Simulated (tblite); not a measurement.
Compound: C3H7N3OSi.
Cartesian coordinates in Å at the GFN2-xTB level; atoms count from 1:
```
atom  x, y, z in Å
C1    -1.8032    1.7033    0.1263
O2    -0.4770    1.1989    0.1690
C3    -0.3774   -0.1040   -0.0602
N4    -1.3341   -0.9595   -0.3171
C5    -0.6500   -2.1228   -0.4603
N6     0.6371   -2.0140   -0.3080
N7     0.8381   -0.6947   -0.0442
Si8    2.4139    0.0156    0.2516
H9    -1.7247    2.7687    0.3303
H10   -2.4236    1.2139    0.8800
H11   -2.2459    1.5341   -0.8574
H12   -1.1371   -3.0498   -0.6816
H13    3.3137   -1.1210    0.1345
H14    2.3601    0.6009    1.5904
H15    2.6058    1.0384   -0.7753
```

Calculated harmonic vibrations of the isolated species, GFN2-xTB (tblite), most abundant isotopes, no scaling. Errors from tens to a few hundred cm⁻¹ against measured bands are possible. Modes of hydrogen on silicon can be 10 to 20 % off. One conformer, not necessarily the lowest.

Harmonic wavenumbers (cm⁻¹): 48.5, 86.5, 102.4, 115.9, 136.2, 228.2, 320.2, 439.0, 512.3, 582.7, 597.0, 637.2, 700.2, 730.4, 735.3, 756.2, 791.1, 849.9, 971.6, 1025.1, 1081.5, 1123.5, 1145.9, 1193.7, 1235.6, 1274.8, 1370.0, 1390.1, 1441.6, 1467.3, 1511.2, 1583.6, 2279.3, 2284.7, 2355.1, 2970.4, 2983.5, 3035.7, 3191.0.

A = 2502, B = 1665, C = 1018 MHz; mass 129.036 u (most abundant isotopes); point group Cs, symmetry number 1.

**Question.** Zero-point energy?

**Answer.** Half the sum of the wavenumbers: 22642 cm⁻¹ = 270.86 kJ/mol.

**Question.** Give the ideal-gas entropy at 200 K and 1 bar in the rigid-rotor, harmonic-oscillator model (classical rotation).

**Answer.** Translation 161.17, rotation 115.17, vibration 73.41: S = 349.8 J/(mol K).

**Question.** And Cp and H(200 K) − H(0)?

**Answer.** Cp = 106.30 J/(mol K), of which vibrations give 73.04 (their classical limit is 39 R = 324.3); H(200 K) − H(0) = 14.45 kJ/mol without the zero-point energy, 7.79 from vibrations.

**Question.** How do the functions run with temperature in this model?

**Answer.** 
```json
{"T (K)": "150", "S (J/(mol K))": "321.7", "Cp (J/(mol K))": "89.8", "H − H(0) (kJ/mol)": "9.55", "G − H(0) (kJ/mol)": "-38.70", "ln q(vib)": "2.95"}
{"T (K)": "250", "S (J/(mol K))": "375.4", "Cp (J/(mol K))": "124.1", "H − H(0) (kJ/mol)": "20.20", "G − H(0) (kJ/mol)": "-73.64", "ln q(vib)": "5.30"}
{"T (K)": "298.15", "S (J/(mol K))": "398.7", "Cp (J/(mol K))": "141.3", "H − H(0) (kJ/mol)": "26.59", "G − H(0) (kJ/mol)": "-92.28", "ln q(vib)": "6.39"}
{"T (K)": "400", "S (J/(mol K))": "445.1", "Cp (J/(mol K))": "175.1", "H − H(0) (kJ/mol)": "42.75", "G − H(0) (kJ/mol)": "-135.28", "ln q(vib)": "8.67"}
{"T (K)": "600", "S (J/(mol K))": "526.3", "Cp (J/(mol K))": "225.8", "H − H(0) (kJ/mol)": "83.18", "G − H(0) (kJ/mol)": "-232.63", "ln q(vib)": "13.00"}
{"T (K)": "900", "S (J/(mol K))": "627.6", "Cp (J/(mol K))": "272.5", "H − H(0) (kJ/mol)": "158.60", "G − H(0) (kJ/mol)": "-406.27", "ln q(vib)": "19.04"}
```

q(vib) and H(0) count from the zero-point level.

**Question.** Blend soft modes into free rotors: weight 1/[1 + (100 cm⁻¹/ν̃)⁴] for the oscillator and the rest for a rotor with moment μB/(μ + B), μ = h/(8π²ν), B = 10⁻⁴⁴ kg m². What vibrational entropy results?

**Answer.** 68.43 J/(mol K) in place of 73.41, which changes −T·S at 200 K by +1.00 kJ/mol.

**Question.** What must be added to the electronic energy to get the Gibbs energy at 200 K and 1 bar?

**Answer.** ZPE + [H(200 K) − H(0)] − T·S = 270.86 + 14.45 − 69.95 = 215.36 kJ/mol.

**Question.** Which modes carry the vibrational entropy at 200 K?

**Answer.** 48.5 cm⁻¹: 17.11; 86.5 cm⁻¹: 12.39; 102.4 cm⁻¹: 11.04; 115.9 cm⁻¹: 10.06; 136.2 cm⁻¹: 8.81; 228.2 cm⁻¹: 5.07 J/(mol K); the other 33 give 8.93 together.

Hindered rotation and anharmonicity are outside this model. Other conformers, if any are populated, would add a mixing term that is left out.
